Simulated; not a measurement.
Gas-phase electronic energies from the program, PBE0-D4/def2-TZVP geometries. CCSD(T)/CBS is the MP2 limit (def2-TZVPP, def2-QZVPP) plus CCSD(T) − MP2 in def2-TZVPP, frozen cores. This one scheme is used for every species. DFT in def2-TZVPP. B3LYP here is the variant with VWN-RPA as its local correlation; programs differ in this. Each species was taken in one conformer, which may not be the lowest.

Reaction (ligand exchange at a B–O bond): `COB(C)O` + NH₃ → `COB(C)N` + H₂O

`COB(C)O`:

Z-matrix (Å, degrees):
```
C
O 1 1.408
H 1 1.090 2 107.9
H 1 1.094 2 111.3 3 -119.0
H 1 1.094 2 111.8 3 119.4
B 2 1.368 1 121.9 3 -171.4
O 6 1.364 2 116.5 1 -179.3
C 6 1.569 2 123.9 1 0.9
H 7 0.962 6 111.4 2 -0.0
H 8 1.090 6 111.5 2 -176.8
H 8 1.095 6 111.0 2 62.7
H 8 1.094 6 111.6 2 -55.5
```

NH₃:

Z-matrix (Å, degrees):
```
N
H 1 1.013
H 1 1.013 2 107.1
H 1 1.013 2 107.1 3 -114.5
```

`COB(C)N`:

Cartesian coordinates in Å:
```
C 0.476 -1.273 -1.326
O 0.590 -1.040 0.054
B 0.064 0.088 0.638
C -0.701 1.194 -0.185
N 0.252 0.198 2.027
H 0.976 -0.495 -1.913
H 0.952 -2.230 -1.546
H -0.571 -1.326 -1.646
H -1.580 0.776 -0.688
H -1.042 2.024 0.436
H -0.068 1.611 -0.975
H -0.085 0.974 2.565
H 0.738 -0.503 2.558
```

H₂O:

Cartesian coordinates in Å:
```
O 0.266 -0.148 0.242
H 0.037 0.776 0.120
H -0.304 -0.628 -0.362
```

```tsv
level	ΔE (kJ/mol)	difference from CCSD(T)/CBS
PBE-D4	26.0	0.6
PBE0-D4	25.4	0.0
B3LYP-D4	27.7	2.3
ωB97X-V	28.7	3.3
ωB97M-V	28.3	2.9
B2PLYP	29.7	4.3
PBE	27.6	2.2
r2SCAN	30.0	4.6
B3LYP	30.3	4.9
HF/def2-TZVPP	34.2	8.8
MP2/def2-TZVPP	26.6	1.2
CCSD/def2-TZVPP	29.0	3.6
CCSD(T)/def2-TZVPP	28.7	3.3
MP2/def2-QZVPP	24.5	-0.9
SCS-MP2/def2-QZVPP	26.6	1.2
CCSD/CBS(def2)	25.7	0.3
CCSD(T)/CBS	25.4	0
```

Largest T1 diagnostic among the species: 0.012.

In def2-TZVPP, CCSD(T) changes the Hartree–Fock value by −5.6 kJ/mol (the triples alone add −0.3 kJ/mol) and MP2 changes it by −7.7 kJ/mol.

CCSD(T)/CBS has its own doubt, a few kJ/mol and more with outer-core shells, so smaller differences from it don't rank the levels.

Wall-clock times of runs on species here (3 to 13 atoms): B97M-V/def2-TZVPP single point (3 runs), 0.55 to 8 s each on 2 to 4 threads; B3LYP-D4/def2-TZVPP single point (4 runs), 0.25 to 21 s each on 2 to 4 threads; PBE0-D4/def2-TZVP vibrational analysis (3 runs), 0.8 s to 2.1 min each on 2 to 4 threads; MP2/def2-QZVPP single point (2 runs), 21 to 32 s each on 2 to 4 threads, plus one NVIDIA H100 GPU for one of the runs. The processor was AMD EPYC 7R13 (where recorded). Some hosts and some GPUs were shared, so the times are rough. The program was a development build.
